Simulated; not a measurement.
Reaction (substitution at a C–Si bond): `C[SiH2][SiH2][AlH2]` + `B1CN1` → `CN1BC1` + `[AlH2][SiH2][SiH3]`

Gas-phase electronic energies from the program, PBE0-D4/def2-TZVP geometries. CBS: MP2 limit from def2 TZ/QZ plus the TZ coupled-cluster correction, frozen cores. This one scheme is used for every species. DFT in def2-TZVPP. One conformer a species, not always the lowest.

`C[SiH2][SiH2][AlH2]`:

Cartesian coordinates in Å:
```
C -0.961 1.257 -1.303
Si -0.442 1.225 0.501
Si 1.275 -0.336 0.839
Al 0.455 -2.579 0.311
H -0.121 1.544 -1.939
H -1.768 1.976 -1.460
H -1.310 0.275 -1.629
H -1.606 0.847 1.355
H -0.003 2.583 0.932
H 2.394 0.036 -0.081
H 1.785 -0.221 2.236
H 0.217 -3.677 1.434
H 0.084 -2.930 -1.195
```

`B1CN1`:

Z-matrix (Å, degrees):
```
C
N 1 1.467
B 1 1.562 2 52.5
H 1 1.090 2 116.6 3 110.6
H 1 1.090 2 116.6 3 -110.6
H 2 1.002 1 135.2 3 180.0
H 3 1.183 1 155.2 2 -180.0
```

`CN1BC1`:

Cartesian coordinates in Å:
```
C -0.440 -0.826 -1.033
N 0.188 0.075 -0.132
B 1.090 0.956 0.323
C -0.106 0.522 1.231
H -0.489 -1.833 -0.607
H -1.464 -0.505 -1.253
H 0.122 -0.868 -1.968
H 2.079 1.550 0.060
H 0.012 -0.221 2.022
H -0.991 1.150 1.356
```

`[AlH2][SiH2][SiH3]`:

```xyz
10

Al    0.672   -1.350    1.630
Si   -0.771    0.306    0.551
Si    0.045    0.783   -1.593
H     0.396   -2.901    1.434
H     1.930   -0.883    2.480
H    -0.818    1.591    1.309
H    -2.172   -0.183    0.398
H    -0.792    1.793   -2.296
H     1.437    1.304   -1.501
H     0.073   -0.460   -2.412
```

(1) Is it downhill or uphill in electronic energy at CCSD(T)/CBS, and by how much? (An estimate is asked.)

(2) What do these levels give: PBE-D4, ωB97X-V, B2PLYP, MP2/def2-QZVPP, SCS-MP2/def2-QZVPP, HF/CBS(def2)? (An estimate is asked.)

Largest T1 diagnostic among the species: 0.013.

Results:

(1) The program gave: Uphill: ΔE = +12.5 kcal/mol.

(2) Computed: PBE-D4 11.4, ωB97X-V 11.7, B2PLYP 11.3, MP2/def2-QZVPP 12.8, SCS-MP2/def2-QZVPP 11.7, HF/CBS(def2) 10.2 kcal/mol.

In def2-TZVPP, CCSD(T) changes the Hartree–Fock value by +1.6 kcal/mol (the triples alone add +0.1 kcal/mol) and MP2 changes it by +2.2 kcal/mol.

Wall-clock times of runs on species here (7 to 13 atoms): PBE-D4/def2-TZVPP single point (4 runs), 1 to 3.1 s each on 2 to 4 threads; PBE0-D4/def2-TZVPP single point (4 runs), 1.1 to 4 s each on 2 to 4 threads; PBE0-D4/def2-TZVP relaxation (4 runs), 7 to 46 s each on 2 to 4 threads; MP2/def2-QZVPP single point (3 runs), 20 to 26 s each on 2 to 4 threads; PBE0-D4/def2-TZVP vibrational analysis (3 runs), 29 s to 1.7 min each on 2 threads; CCSD(T)/def2-QZVPP single point, 8.6 min on 2 threads. They ran on various Arm Neoverse and Intel Xeon processors. The hosts were shared, so the times are rough. The program was a development build.
